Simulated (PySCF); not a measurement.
Order these species by their calculated properties.

All species are isolated and taken at one optimised geometry, non-relativistic unless stated; the electronic structure was computed with PySCF and density fitting.

Dipoles, sizes and rotational constants follow the conformer. The torsions of the flexible species, by atom-mapped SMILES:
- `[CH3:1][C:2]#[C:3][SiH2:4][O:5][SiH3:6]`: C3–Si4–O5–Si6 -33°
- `[CH2:1]=[CH:2][c:3]1[n:4][nH:5][n:6][c:7]1[C:8]#[N:9]`: C1–C2–C3–N4 180°
- `[CH2:1]=[CH:2][c:3]1[cH:4][cH:5][cH:6][o:7]1`: C1–C2–C3–C4 180°
- `[CH3:1][CH2:2][O:3][C@H:4]([F:5])[CH2:6][OH:7]`: C1–C2–O3–C4 -173°, C2–O3–C4–F5 -64°, O3–C4–C6–O7 49°, H–O7–C6–C4 -41°
- `[CH3:1][C:2](=[O:3])[c:4]1[cH:5][n:6][n:7]([SiH3:8])[n:9]1`: C1–C2–C4–C5 180°
- `[F:1][SiH:2]([F:3])/[CH:4]=[CH:5]/[CH2:6][NH:7][SiH3:8]`: F1–Si2–C4–C5 128°, C4–C5–C6–N7 0°, C5–C6–N7–Si8 -86°
- `[CH3:1][C@H:2]([OH:3])[CH:4]([Cl:5])[Cl:6]`: C1–C2–C4–Cl5 -62°, H–O3–C2–C1 -177°
- `[CH3:1][n+:2]1[cH:3][s:4][c:5]([CH:6]([F:7])[F:8])[cH:9]1`: S4–C5–C6–F7 -124°

The conformers of `CP1CCSCC1` aren't listed.

Task: Rank by electronic spatial extent ⟨r²⟩ about the centre of nuclear charge, lowest first (CAM-B3LYP/def2-SVPD at GFN2-xTB geometries).
A. `C#Cc1nncn1C`
B. `C=Cc1ccco1`
C. `CC(=O)C1=NN([SiH3])N=C1`
D. `C=Cc1n[nH]nc1C#N`
E. `CCO[C@H](F)CO`
F. `Cc1nncc(C#N)n1`
G. `CC#C[SiH2]O[SiH3]`

Result: B (714 bohr²), A (856 bohr²), E (951 bohr²), D (1061 bohr²), F (1143 bohr²), G (1427 bohr²), C (1652 bohr²).

Task: Give the two extremes of that set in Å².

Result: `C=Cc1ccco1`: 200 Å²; `CC(=O)c1cnn([SiH3])n1`: 463 Å².

Task: Rank by dipole moment, lowest first (CAM-B3LYP/def2-SVPD at GFN2-xTB geometries).
A. `Cc1c[nH]nc1C#N`
B. `O[C@@H](C)C(Cl)Cl`
C. `F[SiH](F)/C=C/CN[SiH3]`
D. `C#Cc1nncn1C`
E. `CC(=O)c1cnn([SiH3])n1`

Result: B (0.54 D), C (2.32 D), E (3.82 D), D (6.12 D), A (6.43 D).

Task: Give the two extremes of that set in atomic units.

Result: `C[C@H](O)C(Cl)Cl`: 0.21 au; `Cc1c[nH]nc1C#N`: 2.53 au.

Task: Rank by lowest singlet excitation, lowest first (TDDFT CAM-B3LYP/def2-SVPD at GFN2-xTB geometries).
A. `C[N+]1=CSC(C(F)F)=C1`
B. `C[C@H](O)C(Cl)Cl`
C. `C=Cc1ccco1`
D. `CP1CCSCC1`
E. `CC1=CNN=C1C#N`
F. `FC1=C([SiH3])[PH2+]1`
G. `CC(=O)c1cnn([SiH3])n1`

Result: G (4.11 eV), C (4.99 eV), F (5.10 eV), D (5.47 eV), A (5.58 eV), E (6.05 eV), B (7.07 eV).

Task: Rank by HOMO–LUMO gap, lowest first (CAM-B3LYP/def2-SVPD at GFN2-xTB geometries).
A. `C=Cc1ccco1`
B. `N([SiH3])C/C=C/[SiH](F)F`
C. `CP1CCSCC1`
D. `FC1=C([SiH3])[PH2+]1`
E. `CCO[C@H](F)CO`
F. `CC#C[SiH2]O[SiH3]`
G. `CC1=NN=CC(C#N)=N1`
H. `C#CC1=NN=CN1C`

Result: G (6.85 eV), A (7.48 eV), H (8.62 eV), B (8.87 eV), C (8.97 eV), D (9.13 eV), F (9.75 eV), E (10.71 eV).

Task: Rank by smallest rotational constant, highest first (GFN2-xTB).
A. `N#Cc1n[nH]cc1C`
B. `CC1=NN=CC(C#N)=N1`
C. `C1[C@H]2O[C@H](C=C2)C=1`
D. `CC#C[SiH2]O[SiH3]`
E. `C=Cc1n[nH]nc1C#N`
F. `CC(=O)C1=NN([SiH3])N=C1`

Result: C (3.408 GHz), A (1.290 GHz), E (1.029 GHz), B (0.955 GHz), D (0.801 GHz), F (0.662 GHz).

Task: Rank by static isotropic polarisability, lowest first (CAM-B3LYP/def2-SVPD at GFN2-xTB geometries).
A. `CP1CCSCC1`
B. `Cc1c[nH]nc1C#N`
C. `CC(=O)c1cnn([SiH3])n1`
D. `CCO[C@H](F)CO`
E. `Cc1nncc(C#N)n1`

Result: D (61.0 au), B (73.9 au), E (81.3 au), C (95.0 au), A (102.4 au).

Timing: 14 timed runs behind this (inputs of 10 to 18 atoms) took 15 s to 2.9 min of wall time each (median 66 s), on one thread of Intel Xeon at 2.5 GHz (where recorded). Some hosts were shared with other jobs.
